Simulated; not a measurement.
Results at the PBE0-D4/def2-TZVP geometry: LUMO energy (PBE/def2-TZVPP) -0.56 eV; HOMO–LUMO gap (ωB97M-V/def2-TZVPP) 11.76 eV; HOMO energy (ωB97M-V/def2-TZVPP) -9.49 eV.

Each molecule was computed in one conformer, which needn't be the lowest.

Question: Which molecule gave them?
A. `COC(O)S`
B. `CSC(O)O`
C. `[CH2]1C[S][AlH]1`
D. `ClB1CCO1`

Answer: A. The others give `CSC(O)O`: -0.36, 11.26, -8.87; `ClB1CCO1`: -1.04, 13.00, -10.92; `[CH2]1C[S][AlH]1`: -1.75, 9.72, -9.13.

Wall times of runs on species here: PBE0-D4/def2-TZVP vibrational analysis (2 runs), 3.3 to 3.5 min each. They ran on 2 threads of AMD EPYC 7R13 or Arm Neoverse V1. Shared hosts; development build.
